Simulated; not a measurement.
The numbers below are computed, except where a source is named.
Problem. Species: the nobelium ion No2+. Configuration: [Rn] 5f14. Level of theory: scalar-relativistic Kohn-Sham, SCAN, spin-polarised, spherical densities, finite nucleus; meta-GGA in the generalised Kohn-Sham scheme; Fermi nuclear charge, rms radius 5.9 fm (estimated from 0.836 A^(1/3) + 0.57 fm) (a radial shooting solver on a logarithmic mesh with Libxc functionals). Some entries of the table are withheld. Estimate them.

orbital  occ.  eigenvalue (eV)  r(max) (bohr)
1s          2        -150104.4       0.006631
2s          2        -29297.79            (1)
2p          6        -23319.78        0.03612
3s          2        -7658.231         0.1165
3p          6        -6031.965         0.1220
3d         10              (2)         0.1005
4s          2        -2080.468            (3)
4p          6        -1550.478         0.2812
4d         10        -1093.310         0.2837
4f         14        -638.3125         0.2424
5s          2              (4)         0.5239
5p          6        -322.2172         0.5890
5d         10        -163.8856         0.6537
6s          2         -78.4268          1.102
6p          6         -41.0359          1.355
5f         14         -21.0679         0.7846

Solution. 
(1) 2s r(max) (bohr): 0.04081
(2) 3d eigenvalue (eV): -4838.206
(3) 4s r(max) (bohr): 0.2584
(4) 5s eigenvalue (eV): -492.4211

The calculation behind this took 0.36 s (wall time) on one thread (processor not recorded).
